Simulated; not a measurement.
Gd3+, 61 electrons, occupied as [Kr] 4d10 4f9 5p6 (not the ground configuration).

Calculated with a radial shooting solver on a logarithmic mesh with Libxc functionals: non-relativistic Kohn-Sham, LDA (Slater exchange, Perdew-Wang correlation), spin-unpolarised, spherical densities, point nucleus; relativity is left out, which matters for an element this heavy.

Energy parts (eV):
part                      energy
total                 -294231.50
kinetic                294107.57
electron-nucleus      -697257.49
Hartree                115231.93
exchange-correlation    -6313.52

Orbitals (lengths in bohr, moments of r in powers of bohr; r(90%) holds 90 % of the orbital's charge):
orbital  occ.  eigenvalue (eV)  r(90%)      <r^2>
1s          2        -47056.80  0.0422  0.0007519
2s          2        -7509.594   0.155    0.01195
2p          6        -7148.535   0.138   0.008886
3s          2        -1667.743   0.381    0.07750
3p          6        -1506.554   0.374    0.07251
3d         10        -1205.259   0.345    0.05790
4s          2        -342.1117   0.848     0.3931
4p          6        -279.2672   0.880     0.4158
4d         10        -167.1133   0.967     0.4794
4f          9         -31.5047    1.53      1.022
5s          0         -66.4472    2.06      2.298
5p          6         -49.4783    2.32      2.869
5d          0         -25.0499    3.24      5.380
5f          0          -9.1633    6.89      24.28
6p          0         -16.6851    5.29      15.48

The highest occupied level is 4f at -31.505 eV. The configuration is held as typed, so some empty levels lie below it. The density falls to 0.001 e/bohr^3 at r = 3.35 bohr.

The calculation behind this took 0.11 s of wall time on one thread (processor not recorded).
